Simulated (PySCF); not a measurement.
3-methylideneoxolane (C5H8O), SMILES C=C1CCOC1. Atoms are numbered in the order given.

```xyz
14

C      2.1361    -0.4037    -0.0299
C      0.8230    -0.1818    -0.0725
C     -0.2877    -1.1829     0.1101
C     -1.4554    -0.2705     0.4744
O     -1.2412     0.8975    -0.2803
C      0.1421     1.1553    -0.2837
H      2.8564     0.4070    -0.1739
H      2.5401    -1.4037     0.1482
H     -0.0611    -1.9504     0.8637
H     -0.4944    -1.6916    -0.8474
H     -2.4438    -0.6751     0.2133
H     -1.4489    -0.0503     1.5623
H      0.4219     1.8581     0.5280
H      0.4110     1.6284    -1.2420
```

The structure is a stationary point at PBE0-D3(BJ)/def2-SVP. The values are those of a single conformer.

Two levels are set side by side: PBE/pcSseg-1 (PySCF) and PBE0/pcSseg-1 (PySCF). GIAO shifts against H2O (¹⁷O), TMS (¹H), TMS (¹³C) at the same level; non-relativistic, no solvent, atoms listed together averaged. Differences are taken from unrounded values.

| quantity | PBE |
|---|---|
| δ(¹³C) of C1 (ppm) | 109.3 |
| δ(¹³C) of C2 (ppm) | 161.3 |
| δ(¹³C) of C3 (ppm) | 41.5 |
| δ(¹³C) of C4 (ppm) | 75.4 |
| δ(¹⁷O) of O5 (ppm) | 67.3 |
| δ(¹³C) of C6 (ppm) | 78.6 |

These are the PBE values. What does PBE0 give? (Estimate from the structure and the level; the computed values follow.)


| quantity | PBE0 | PBE minus PBE0 |
|---|---|---|
| δ(¹³C) of C1 (ppm) | 112.0 | -2.7 |
| δ(¹³C) of C2 (ppm) | 161.7 | -0.4 |
| δ(¹³C) of C3 (ppm) | 39.3 | 2.2 |
| δ(¹³C) of C4 (ppm) | 72.2 | 3.2 |
| δ(¹⁷O) of O5 (ppm) | 50.6 | 16.7 |
| δ(¹³C) of C6 (ppm) | 75.2 | 3.5 |

Rough cost on one machine, each run with all the roots and properties that it gave: PBE0 against PBE within a factor of 2.
